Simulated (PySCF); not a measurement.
Molecule: SMILES [O]=[Mn](=[O])(=[O])[O-], [MnO4]-.

Geometry (Å), atoms numbered from 1 in this order:
```xyz
5

O     0.2884   -1.1149    1.0685
Mn    0.0035    0.0015   -0.0057
O    -0.5202    1.3019    0.7127
O    -1.0838   -0.5116   -1.0213
O     1.3292    0.3287   -0.7886
```

Total charge -1.

Geometry PBE0-D3(BJ)/def2-SVP throughout; GIAO in PySCF, gas phase, one conformer, non-relativistic; equivalent atoms averaged; functional PBE0.

Task: How do the absolute shieldings σ depend on the basis set? (ppm; last column core-seconds on shared hosts with different chips, so compare them loosely)

Result: 
| basis set | functions | O1/O3/O4/O5 | Mn2 | core-s |
| --- | --- | --- | --- | --- |
| STO-3G | 38 | -191.3 | -1223.4 | 2.4 |
| 6-31G | 63 | -886.7 | -3947.5 | 6.5 |
| pcSseg-0 | 63 | -1004.1 | -4073.3 | 4.3 |
| def2-SVP | 87 | -883.4 | -4018.7 | 5.4 |
| 6-31G* | 90 | -808.7 | -3941.9 | 6 |
| cc-pVDZ | 99 | -861.2 | -4329.3 | 7.8 |
| pcSseg-1 | 113 | -939.8 | -4349.6 | 14 |
| aug-cc-pVDZ | 151 | -831.6 | -4527.6 | 17 |
| def2-TZVP | 169 | -891.0 | -4305.8 | 15 |
| cc-pVTZ | 188 | -876.0 | -4415.5 | 22 |
| pcSseg-2 | 217 | -909.2 | -4422.5 | 29 |

Task: Which nucleus moves most, in ppm?

Result: Mn2 (Mn bonded to 4 O): from -4527.6 ppm with aug-cc-pVDZ to -1223.4 ppm with STO-3G. The smallest spread is 812.8 ppm, at O1/O3/O4/O5.

Task: Taking the largest basis, pcSseg-2 (217 functions), as the yardstick, rank the others by their worst heavy-atom deviation.

Result: cc-pVTZ 33.1 ppm (188 functions), pcSseg-1 72.8 ppm (113 functions), cc-pVDZ 93.1 ppm (99 functions), aug-cc-pVDZ 105.2 ppm (151 functions), def2-TZVP 116.7 ppm (169 functions), pcSseg-0 349.2 ppm (63 functions), def2-SVP 403.7 ppm (87 functions), 6-31G 474.9 ppm (63 functions), 6-31G* 480.6 ppm (90 functions), STO-3G 3199.1 ppm (38 functions).

A small basis that lands close on one nucleus may do so by chance; judge by the trend and by all nuclei.

Hardware used for the timed runs behind this: one thread of Arm Neoverse V2 (where recorded). Some machines were shared with other jobs.
